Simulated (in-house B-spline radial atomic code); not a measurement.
Successive ionisation energies of polonium; each step leads to the configuration of the next row (after the last: [Ar] 3d1). Dirac energy differences include first-order Breit, QED and recoil terms. NIST's values go from ground level to ground level; the uncertainty of those that are theory runs from under 0.1 % in few-electron ions to several per cent in heavy many-electron ones. Computed with a radial B-spline atomic code at the basis-set limit: Dirac-Hartree-Fock, average of the configuration, finite nuclei.

```tsv
ion	configuration	ionisation energy (eV)	tabulated value (eV)	computed minus tabulated (eV)	highest orbital	largest mean radius (bohr)
Po47+	[Kr] 4d1	2456.9	2480	-23	4d5/2	0.35469
Po48+	[Ar] 3d10 4s2 4p6	2801.4	2740	61	4p3/2	0.353
Po49+	[Ar] 3d10 4s2 4p5	2867.9	2803	65	4p3/2	0.35108
Po50+	[Ar] 3d10 4s2 4p4	2934.9	2873	62	4p3/2	0.3494
Po51+	[Ar] 3d10 4s2 4p3	?	?	?	?	?
Po52+	[Ar] 3d10 4s2 4p2	3070.3	3194	-124	4p3/2	0.34608
Po53+	[Ar] 3d10 4s2 4p1	?	?	?	?	?
Po54+	[Ar] 3d10 4s2	3449.8	3450	0	4s1/2	0.32697
Po55+	[Ar] 3d10 4s1	3523.9	3524.2	0	4s1/2	0.32549
Po56+	[Ar] 3d10	5834.8	5785	50	3d5/2	0.17006
Po57+	[Ar] 3d9	5987.8	5930	58	3d5/2	0.1692
Po58+	[Ar] 3d8	6142.4	6084	58	3d5/2	0.16834
Po59+	[Ar] 3d7	6298.6	6248	51	3d5/2	0.16749
Po60+	[Ar] 3d6	6456.4	6405	51	3d5/2	0.16664
Po61+	[Ar] 3d5	6615.7	6557	59	3d5/2	0.16581
Po62+	[Ar] 3d4	?	?	?	?	?
Po63+	[Ar] 3d3	6939.2	7015	-76	3d5/2	0.16415
Po64+	[Ar] 3d2	7103.3	7191	-88	3d5/2	0.16333
```

**Question.** Fill in the row of Po51+.

**Answer.** ionisation energy (eV): 3002.4; tabulated value (eV): 2938; computed minus tabulated (eV): 64; highest orbital: 4p3/2; largest mean radius (bohr): 0.34773.

**Question.** Fill in the row of Po53+.

**Answer.** ionisation energy (eV): 3138.8; tabulated value (eV): 3268; computed minus tabulated (eV): -129; highest orbital: 4p3/2; largest mean radius (bohr): 0.34445.

**Question.** Fill in the row of Po62+.

**Answer.** ionisation energy (eV): 6776.7; tabulated value (eV): 6856; computed minus tabulated (eV): -79; highest orbital: 3d5/2; largest mean radius (bohr): 0.16497.

**Question.** Where is the largest jump?

**Answer.** From Po55+ to Po56+, by a factor of 1.66 (3523.9 to 5834.8 eV); the highest orbital goes from 4s1/2 to 3d5/2.

Where a p, d or f electron is removed, the computed value is a mean over both j, so part of the spin-orbit splitting enters the gap to the tabulated one, beside averaging over terms, missing correlation and the tabulated value's own uncertainty.

Timing: 19 timed runs behind this needed 0.39 to 0.92 s of wall time each (median 0.56 s), on one thread (processor not recorded).
